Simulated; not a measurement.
The gradient vanishes at this geometry of C2H6Cl2Si (drawn as ClC[SiH2]CCl) (point group C2).

```xyz
11

Cl    -1.7301    -1.4113    -1.1195
C     -1.5443     0.1052    -0.1918
Si     0.0354     0.0340     0.8277
C      1.5228    -0.1258    -0.3134
Cl     1.6209     1.3068    -1.3779
H     -2.4286     0.2164     0.4360
H     -1.5206     0.9270    -0.9078
H     -0.0156    -1.1453     1.7316
H      0.1594     1.2831     1.6242
H      2.4579    -0.1850     0.2441
H      1.4430    -1.0050    -0.9531
```
Charge 0, spin multiplicity 1.

Question: Minimum or saddle, according to PBE0/def2-TZVP, restricted?

Answer: Minimum. Harmonic wavenumbers (cm⁻¹): 44, 108, 129, 199, 264, 498 (the lowest ones).
